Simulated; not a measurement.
All-electron atom: the thorium ion Th21+ in [Xe] 4f14 5d1 (the NIST ground configuration).

Method: Dirac Kohn-Sham, PBE, spin-unpolarised, spherical densities, point nucleus; open shells are shared between the two j in proportion to 2j + 1; computed with a radial shooting solver on a logarithmic mesh with Libxc functionals.

Energy parts (eV):
total: -717799.81
kinetic: 871574.98
electron-nucleus: -1812920.41
Hartree: 235565.63
exchange-correlation: -12020.01

Orbitals (lengths in bohr, moments of r in powers of bohr; r(max) is where P^2 peaks):
orbital,occ.,eigenvalue (eV),r(max),small-component weight
1s1/2,2,-110292.4,0.008434,1.21e-01
2s1/2,2,-20813.89,0.05015,2.85e-02
2p1/2,2,-20069.03,0.03601,2.86e-02
2p3/2,4,-16633.33,0.04469,2.43e-02
3s1/2,2,-5560.096,0.1414,9.74e-03
3p1/2,2,-5223.241,0.1311,9.69e-03
3p3/2,4,-4435.097,0.1484,8.45e-03
3d3/2,4,-3900.242,0.1143,8.34e-03
3d5/2,6,-3738.411,0.1189,8.03e-03
4s1/2,2,-1733.865,0.3148,3.52e-03
4p1/2,2,-1583.107,0.3110,3.42e-03
4p3/2,4,-1378.250,0.3445,2.95e-03
4d3/2,4,-1137.454,0.3324,2.75e-03
4d5/2,6,-1099.295,0.3421,2.63e-03
4f5/2,6,-783.2727,0.2919,2.30e-03
4f7/2,8,-773.3727,0.2961,2.26e-03
5s1/2,2,-704.5553,0.6457,1.23e-03
5p1/2,2,-644.0021,0.6621,1.15e-03
5p3/2,4,-588.6898,0.7234,1.03e-03
5d3/2,0.4,-495.1351,0.7640,8.98e-04
5d5/2,0.6,-485.3713,0.7815,8.72e-04

The highest occupied level is 5d5/2 at -485.37 eV. The density falls to 0.001 e/bohr^3 at r = 1.71 bohr. For comparison, the ionisation energy in NIST's Atomic Spectra Database is 508 eV (theoretical). In exact Kohn-Sham theory the highest level is minus the ionisation energy, but local and semilocal functionals leave it too shallow, through self-interaction and a potential that decays too fast; potentials with the right tail come closer. Summed over all electrons, <r^2> = 10.56 bohr^2, which gives a Langevin (diamagnetic) susceptibility term of -8.36 x 10^-6 cm^3/mol.

Beside tabulated values, note that spin-unpolarised runs miss the spin-polarisation part of the exchange energy of open shells.

The run behind this took 0.16 s on one thread (processor not recorded).
